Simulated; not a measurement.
Reactions of CH₃BFNS, SMILES `N=C(F)BS`.

Calculated with an electronic-structure code (gas phase, PBE0-D4/def2-TZVP geometries, no zero-point term in ΔE). CCSD(T)/CBS is the MP2 limit (def2-TZVPP, def2-QZVPP) plus CCSD(T) − MP2 in def2-TZVPP, frozen cores. This one scheme is used for every species. Functionals use def2-TZVPP. One conformer a species, not always the lowest.

```json
{"reaction": "`N=C(F)BS` + `[SiH3][SiH2][SiH3]` → `[SiH3][SiH2]BS` + `N=C(F)[SiH3]`", "CCSD(T)/CBS(def2) (kcal/mol)": "?"}
{"reaction": "`N=C(F)BS` + `O[SiH3]` → `N=C(F)O[SiH3]` + `BS`", "CCSD(T)/CBS(def2) (kcal/mol)": "13.0"}
{"reaction": "`N=C(F)BS` + `CCO[SiH3]` → `CCBS` + `N=C(F)O[SiH3]`", "CCSD(T)/CBS(def2) (kcal/mol)": "-5.9"}
{"reaction": "`N=C(F)BS` + `CO[SiH2]F` → `F[SiH2]OBS` + `CC(=N)F`", "CCSD(T)/CBS(def2) (kcal/mol)": "-42.7"}
```

Task: Fill in the missing values. (Best estimate.)

Result: Computed: `N=C(F)BS` + `[SiH3][SiH2][SiH3]` → `[SiH3][SiH2]BS` + `N=C(F)[SiH3]`: +9.3 kcal/mol.

Largest T1 diagnostic: 0.016, for `[SiH3][SiH2]BS`.

Wall-clock times of runs on species here: PBE0-D4/def2-TZVP vibrational analysis (10 runs), 8 s to 4.3 min each. They ran on 2 to 4 threads of various AMD EPYC, Arm Neoverse and Intel Xeon processors (where recorded). Some shared hosts; development build.
